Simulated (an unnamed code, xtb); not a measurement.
# Ligand exchange: SiH3Br + AlH2(SH) → SiH3(SH) + AlH2Br

Species: SiH3Br `[SiH3]Br`, singlet; AlH2(SH), singlet; SiH3(SH) (sulfanylsilane), singlet; AlH2Br `[AlH2][Br]`, singlet. The partners trade Br for SH: Si–Br and Al–SH bonds give way to Si–SH and Al–Br.

Shapes, held fixed at every level: PBE0-D4/def2-TZVP. Programs: unnamed code, xtb 6.7.1. The zero-point and thermal change to 298 K, harmonic and unscaled (PBE0-D4/def2-TZVP), is 0.0 kJ/mol.

```csv
level,kind,ΔH(298 K) (kJ/mol),less CCSD(T)/def2-TZVPP,core time (sum over the molecules)
GFN0-xTB,semi-empirical,-13.5,-2.6,–
HF/def2-SVP,Hartree–Fock,-14.6,-3.7,–
SPW92/def2-TZVPP,LDA,-8.4,+2.5,9.3 s
PBE-D4/def2-TZVPP,GGA,-9.1,+1.8,12 s
B3LYP-D4/def2-TZVPP,global hybrid,-10.4,+0.5,17 s
wB97X-V/def2-TZVPP,range-separated hybrid,-11.0,-0.1,37 s
CCSD(T)/def2-SVP,coupled cluster or CI,-12.1,-1.2,6 s
CCSD/def2-SVP,coupled cluster or CI,-12.7,-1.8,–
CCSD(T)/def2-TZVPP,coupled cluster or CI,-10.9,0.0,66 s
```

The highest level, CCSD(T)/def2-TZVPP, gives ΔH(298 K) = -10.9 kJ/mol; the levels span -14.6 to -8.4. The column of differences is taken from that level and isn't an error. No measured value is set beside it here. Relativity is left out for Br. Outer-core shells of Br are correlated in most correlated rows, in sets that cover them unevenly. Core time is wall time times threads, on shared x86 and Arm servers, and rough.

Cost: 47 timed runs behind this, on 1 to 4 threads of various AMD EPYC, Arm Neoverse and Intel Xeon processors (where recorded). Of these: PBE0-D4/def2-TZVP vibrational analysis in the unnamed code (4 runs, 4 to 6 atoms), 20 to 37 s each on 2 to 4 threads. Some hosts were shared, and the unnamed code was a development build.
